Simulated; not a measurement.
Calculated with an electronic-structure code (gas phase, PBE0-D4/def2-TZVP geometries, no zero-point term in ΔE). CCSD(T)/CBS is the MP2 limit (def2-TZVPP, def2-QZVPP) plus CCSD(T) − MP2 in def2-TZVPP, frozen cores. Functionals use def2-TZVPP. Each species was taken in one conformer, which may not be the lowest.

Reaction (formal exchange of groups at a B–O bond): `BOC[SiH3]` + `CC(C)(F)C=O` → `BC(C)(C)F` + `O=COC[SiH3]`

```
      species  B2PLYP energy (Eh)
  `BOC[SiH3]`          -431.71907
`CC(C)(F)C=O`          -331.58850
  `BC(C)(C)F`          -243.69975
`O=COC[SiH3]`          -519.56678
```

Task: Work out ΔE.

Result: ΔE = (-243.69975) + (-519.56678) − (-431.71907) − (-331.58850) = 0.04104 Eh = +107.8 kJ/mol. CCSD(T)/CBS gives +110.7 kJ/mol.

Largest T1 diagnostic among the species: 0.015.

From PBE to PBE0 (25 % exact exchange), in def2-TZVPP and without D4, ΔE moves by +3.3 kJ/mol.

Wall times of runs on species here: CCSD(T)/def2-TZVPP single point (4 runs), 42 s to 7.7 min each. They ran on 2 to 4 threads of various AMD EPYC and Arm Neoverse processors. Shared hosts; development build.
